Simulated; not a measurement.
Results of a calculation; reference values are marked as such.
Task: All-electron atom: Fm LII in [Kr] 4d10 4f3. Level of theory: scalar-relativistic Kohn-Sham, BLYP, spin-polarised, spherical densities, finite nucleus; open shells are filled with parallel spins first (spin-orbit coupling, left out, can overturn this in heavy ions); Fermi nuclear charge, rms radius 5.89 fm (estimated from 0.836 A^(1/3) + 0.57 fm) (a radial shooting solver on a logarithmic mesh with Libxc functionals). Some entries of the table are withheld. Estimate them.

orbital  occ.  eigenvalue (hartree)  <r> (bohr)
1s down     1             -5329.691     0.01200
1s up       1             -5329.691     0.01200
2s up       1             -1102.590     0.05031
2s down     1             -1102.582     0.05031
2p up       3             -904.0736     0.04810
2p down     3             -904.0653     0.04810
3s up       1             -351.1323      0.1295
3s down     1             -350.9152      0.1294
3p up       3             -296.7938      0.1353
3p down     3             -296.5556      0.1353
3d up       5             -256.0910      0.1235
3d down     5             -255.9052      0.1234
4s up       1             -151.0969      0.2666
4s down     1             -150.7927      0.2668
4p up       3             -132.0689      0.2854
4p down     3             -131.7948      0.2856
4d up       5             -116.0857      0.2867
4d down     5             -115.8107      0.2870
4f up       3                   (1)         (2)
4f down     0                   (3)         (4)

Result: 
(1) 4f up eigenvalue (hartree): -101.7058
(2) 4f up <r> (bohr): 0.2647
(3) 4f down eigenvalue (hartree): -101.3677
(4) 4f down <r> (bohr): 0.2650

Timing: the calculation behind this took 0.3 s (wall time) on one thread (processor not recorded).
